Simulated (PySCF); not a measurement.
## Electron correlation in As⁻ (arsenic, charge -1)

[Ar] 3d10 4s2 4p4, high-spin 3P determinant. Computed with PySCF 2.14 in def2-QZVPPD, with the non-relativistic Hamiltonian (point nucleus). Frozen: [Ar] 3d10; 6 electrons correlated.

```csv
level,correlation energy (mhartree)
CCSD,-121.31
(T),-5.34
CCSD(T),-126.65
```

Diagnostics: T1 = 0.011, D1 = 0.0303, largest double amplitude 0.051.

Cost of the coupled-cluster step: about 29 core-seconds, for 6 correlated electrons.
